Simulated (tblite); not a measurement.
Computed geometry: GFN2-xTB, gas phase. One conformer each, none proved a minimum here. Atom numbers follow the mapped SMILES.

Task: Rank these C–N bonds from shortest to longest.
A. N5–C6 in `[CH2:1]=[C:2]1[SiH2:3][C@@H:4]1[NH:5][C:6]([CH3:7])=[O:8]` with Si3–C4–N5–C6 128°, C4–N5–C6–C7 180°
B. C7–N8 in `[H]/[N:8]=[CH:7]/[C@@H:6]1[Si@H:2]([CH3:1])[CH:3]=[CH:4][O:5]1` with O5–C6–C7–N8 161°
C. N1–C2 in `[N:1]#[C:2][CH2:3][O:4][SiH:5]1[CH2:6][CH2:7][CH2:8]1` with C2–C3–O4–Si5 175°, C3–O4–Si5–C6 95°, O4–Si5–C6–C7 120°, Si5–C6–C7–C8 -15°, C6–C7–C8–Si5 15°, O4–Si5–C8–C7 -130°

Result: C (1.142 Å), B (1.259 Å), A (1.352 Å).

- 1.142 Å: drawn triple, nitrile nitrogen to nitrile carbon
- 1.259 Å: drawn double, imine carbon to imine nitrogen
- 1.352 Å: drawn single, amide nitrogen to amide carbonyl carbon

Task: Order these C–C–O angles, narrowest first.
A. C7–C6–O8 in `[CH2:1]=[C:2]1[SiH2:3][C@@H:4]1[NH:5][C:6]([CH3:7])=[O:8]` with Si3–C4–N5–C6 128°, C4–N5–C6–C7 180°
B. C2–C3–O4 in `[N:1]#[C:2][CH2:3][O:4][SiH:5]1[CH2:6][CH2:7][CH2:8]1` with C2–C3–O4–Si5 175°, C3–O4–Si5–C6 95°, O4–Si5–C6–C7 120°, Si5–C6–C7–C8 -15°, C6–C7–C8–Si5 15°, O4–Si5–C8–C7 -130°
C. C7–C6–O8 in `[CH3:1][CH2:2][CH2:3][P@H:4](=[O:5])[C:6]([CH3:7])=[O:8]` with C1–C2–C3–P4 -62°, C2–C3–P4–O5 -47°, C3–P4–C6–C7 101°

Result: B (110.1°), A (123.7°), C (126.7°).

Run times: 4 timed runs behind this (GFN2-xTB geometry optimisation; inputs of 17 to 19 atoms) took 0.51 to 2.3 s of wall time each, on one thread of various AMD EPYC and Arm Neoverse processors. The hosts were shared with other jobs.
